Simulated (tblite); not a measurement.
Parent: `[O:1]=[C:2]([Cl:3])/[CH:4]=[CH:5]/[Cl:6]` with O1–C2–C4–C5 0°, C3H2Cl2O.

Structures optimised with GFN2-xTB, isolated species. One conformer each, not checked by frequencies here.

```
coordinate of the parent    value
                   O1=C2  1.190 Å
                  C2–Cl3  1.767 Å
                   C2–C4  1.456 Å
                   C4=C5  1.337 Å
                  C5–Cl6  1.691 Å
               O1–C2–Cl3   120.1°
                O1–C2–C4   128.3°
               Cl3–C2–C4   111.5°
                C2–C4–C5   119.5°
               C4–C5–Cl6   123.5°
```

Q: How does the shared frame change in `[O:1]=[C:2]([Cl:3])/[CH:4]=[C:5](/[SiH3:6])[Cl:7]` with O1–C2–C4–C5 0°, C3H4Cl2OSi? Atoms pair as O1 = O1, C2 = C2, Cl3 = Cl3, C4 = C4, C5 = C5, Cl6 = Cl7 (parent first).

A: 
| parent | relative | value in the relative | change |
| --- | --- | --- | --- |
| O1=C2 | O1=C2 | 1.189 Å | -0.001 |
| C2–Cl3 | C2–Cl3 | 1.786 Å | +0.019 |
| C2–C4 | C2–C4 | 1.449 Å | -0.007 |
| C4=C5 | C4=C5 | 1.343 Å | +0.006 |
| C5–Cl6 | C5–Cl7 | 1.706 Å | +0.015 |
| O1–C2–Cl3 | O1–C2–Cl3 | 119.1° | -1.0 |
| O1–C2–C4 | O1–C2–C4 | 130.0° | +1.7 |
| Cl3–C2–C4 | Cl3–C2–C4 | 110.8° | -0.7 |
| C2–C4–C5 | C2–C4–C5 | 124.8° | +5.3 |
| C4–C5–Cl6 | C4–C5–Cl7 | 121.5° | -2.0 |

Of the parent's bonds, C2–Cl3 changes most (+0.019 Å). Bonds of the relative outside the shared frame: C5–Si6 1.906 Å. Point group Cs → Cs.

Q: How does the shared frame change in `[CH3:1]/[C:2](=[CH:3]/[Cl:4])[C:5](=[O:6])[Cl:7]` with C1–C2–C5–O6 173°, C4H4Cl2O? Atoms pair as O1 = O6, C2 = C5, Cl3 = Cl7, C4 = C2, C5 = C3, Cl6 = Cl4 (parent first).

A: 
```json
{"parent": "O1=C2", "relative": "O6=C5", "value in the relative": "1.189 Å", "change": "-0.001"}
{"parent": "C2–Cl3", "relative": "C5–Cl7", "value in the relative": "1.777 Å", "change": "+0.010"}
{"parent": "C2–C4", "relative": "C5–C2", "value in the relative": "1.464 Å", "change": "+0.008"}
{"parent": "C4=C5", "relative": "C2=C3", "value in the relative": "1.344 Å", "change": "+0.007"}
{"parent": "C5–Cl6", "relative": "C3–Cl4", "value in the relative": "1.695 Å", "change": "+0.004"}
{"parent": "O1–C2–Cl3", "relative": "O6–C5–Cl7", "value in the relative": "118.5°", "change": "-1.6"}
{"parent": "O1–C2–C4", "relative": "O6–C5–C2", "value in the relative": "128.4°", "change": "+0.1"}
{"parent": "Cl3–C2–C4", "relative": "Cl7–C5–C2", "value in the relative": "113.1°", "change": "+1.6"}
{"parent": "C2–C4–C5", "relative": "C5–C2–C3", "value in the relative": "120.1°", "change": "+0.6"}
{"parent": "C4–C5–Cl6", "relative": "C2–C3–Cl4", "value in the relative": "125.8°", "change": "+2.3"}
```

Of the parent's bonds, C2–Cl3 changes most (+0.010 Å). Bonds of the relative outside the shared frame: C1–C2 1.497 Å.

Q: How does the shared frame change in `[O:1]=[C:2]([Cl:3])/[CH:4]=[C:5](/[Cl:6])[C:7]([F:8])([F:9])[F:10]` with O1–C2–C4–C5 0°, C4HCl2F3O? Atoms pair as O1 = O1, C2 = C2, Cl3 = Cl3, C4 = C4, C5 = C5, Cl6 = Cl6 (parent first).

A: 
| parent | relative | value in the relative | change |
| --- | --- | --- | --- |
| O1=C2 | O1=C2 | 1.186 Å | -0.004 |
| C2–Cl3 | C2–Cl3 | 1.764 Å | -0.003 |
| C2–C4 | C2–C4 | 1.466 Å | +0.010 |
| C4=C5 | C4=C5 | 1.341 Å | +0.004 |
| C5–Cl6 | C5–Cl6 | 1.701 Å | +0.010 |
| O1–C2–Cl3 | O1–C2–Cl3 | 120.4° | +0.3 |
| O1–C2–C4 | O1–C2–C4 | 129.4° | +1.1 |
| Cl3–C2–C4 | Cl3–C2–C4 | 110.2° | -1.3 |
| C2–C4–C5 | C2–C4–C5 | 124.5° | +5.0 |
| C4–C5–Cl6 | C4–C5–Cl6 | 121.7° | -1.8 |

Of the parent's bonds, C2–C4 and C5–Cl6 change most and about equally (+0.010 Å). Bonds of the relative outside the shared frame: C5–C7 1.526, C7–F8 1.336, C7–F9 1.334, C7–F10 1.334 Å. Point group Cs → Cs.

All values are computed, not measured.

Time and hardware: 3 of the runs behind this (GFN2-xTB geometry optimisation; inputs of 11 atoms) took 0.12 to 1.1 s of wall time each, on one thread of various AMD EPYC and Arm Neoverse processors. The hosts were shared with other jobs, which can slow a run.
